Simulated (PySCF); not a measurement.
Computed with PBE-D3(BJ)/def2-TZVP // B3LYP-D3(BJ)/def2-TZVP run with PySCF. Gas-phase values, no solvent. Excitations are Tamm–Dancoff values on a coarser integration grid. The basis has no diffuse functions, so Rydberg states are missing or too high.

Reference species (SMILES): `COC#N` (neutral, multiplicity 1).

- dipole moment: 4.56 D
- T1 excitation (TDA): 6.25 eV

Changed species: `N#CC1CC1` (X = cyclopropyl; the reference has X = methoxy).

Problem. What does the change do to the dipole moment and T1 excitation (TDA)?

Solution. the dipole moment falls by 0.26 D, to 4.30 D; the T1 excitation (TDA) decreases by 0.12 eV, to 6.13 eV.
